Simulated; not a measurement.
Cost and result for the atomization energy of C2H6FGa (`C[CH](F)[GaH2]`) (10 atoms, 9 bonds).

```xyz
10

C    -1.238   -0.490    0.113
C     0.035    0.139    0.607
F    -0.214    1.507    0.895
Ga    1.545    0.303   -0.704
H    -2.043   -0.377    0.845
H    -1.566   -0.048   -0.831
H    -1.081   -1.560   -0.053
H     0.343   -0.312    1.555
H     3.039    0.231   -0.226
H     1.180    0.608   -2.201
```

The species carries charge 0 and has multiplicity 1. Correlated methods include outer-core shells of Ga, which these sets cover unevenly. Scalar relativity is left out up to krypton. The structure was optimised at the PBE0-D4/def2-TZVP level. Program: an electronic-structure code. All runs use 4 threads of an Arm Neoverse V1 on a shared host. Times are those of one run each, without the atoms' runs, and a repeat can differ threefold. Electronic energies, without spin–orbit coupling; frozen cores. CCSD(T)/CBS adds CCSD(T) − MP2 in def2-TZVPP to the MP2 limit, and its time is that of the two runs behind it. T1 = 0.012. With those shells the extrapolation isn't a true limit. B3LYP takes the VWN-RPA correlation (the form of Gaussian; ORCA's B3LYP/G). HSE06 is the plane-wave form, built on full-range PBE exchange.

CCSD(T)/CBS is a level of theory with its own doubt, some kJ/mol a heavy atom from the limit and from the frozen cores, so smaller differences don't rank the functionals.

| level | functions | wall time |
| --- | --- | --- |
| HSE06-D4/def2-TZVPP | 225 | 2.7 s |
| CAM-B3LYP-D4/def2-TZVPP | 225 | 2.9 s |
| B3LYP-D4/def2-TZVPP (with forces) | 225 | 3.7 s |
| B2PLYP/def2-TZVPP | 225 | 4.1 s |
| r2SCANh-D4/def2-TZVPP | 225 | 4.2 s |
| PBE-QIDH/def2-TZVPP | 225 | 4.4 s |
| CCSD(T)/def2-SVP | 104 | 5.5 s |
| ωB97X-V/def2-TZVPP | 225 | 6.5 s |
| B97M-V/def2-TZVPP | 225 | 8 s |
| ωB97M-V/def2-TZVPP (with forces) | 225 | 9.5 s |
| MP2/def2-QZVPP | 440 | 18 s |
| CCSD(T)/def2-TZVPP | 225 | 120 s |
| CCSD(T)/CBS(def2) | – | 2.2 min |

Task: What atomization energy does each give, and how far from CCSD(T)/CBS? (An estimate is asked.)

Result: The calculation gave: 
```csv
level,atomization (kcal/mol),difference from CCSD(T)/CBS,per bond
HSE06-D4/def2-TZVPP,797.2,-1.2,-0.1
CAM-B3LYP-D4/def2-TZVPP,800.9,2.5,0.3
B3LYP-D4/def2-TZVPP (with forces),794.3,-4.1,-0.5
B2PLYP/def2-TZVPP,787.7,-10.7,-1.2
r2SCANh-D4/def2-TZVPP,795.1,-3.3,-0.4
PBE-QIDH/def2-TZVPP,793.4,-5.0,-0.6
CCSD(T)/def2-SVP,761.7,-36.7,-4.1
ωB97X-V/def2-TZVPP,800.2,1.8,0.2
B97M-V/def2-TZVPP,800.0,1.6,0.2
ωB97M-V/def2-TZVPP (with forces),797.4,-1.0,-0.1
MP2/def2-QZVPP,799.6,1.2,0.1
CCSD(T)/def2-TZVPP,782.2,-16.2,-1.8
CCSD(T)/CBS(def2),798.4,0.0,0.0
```

Leaving LDA and LC-ωPBE aside and taking each functional with its dispersion term where it has one, the values, not all of them listed here, spread over 34.1 kcal/mol, from BHLYP-D4 to PBE-D4. LDA lies +107.4 kcal/mol from PBE without D4, its usual overbinding. From BLYP to BHLYP (50 % exact exchange), in def2-TZVPP and without D4, the atomization energy moves by −12.7 kcal/mol: exact exchange takes away binding that semilocal exchange gives to molecules. At CCSD(T), def2-SVP lies −36.7 kcal/mol from the extrapolated value and def2-TZVPP −16.2 kcal/mol: correlation converges slowly with the basis, and small sets miss more of it in the bonded molecule than in its fragments.
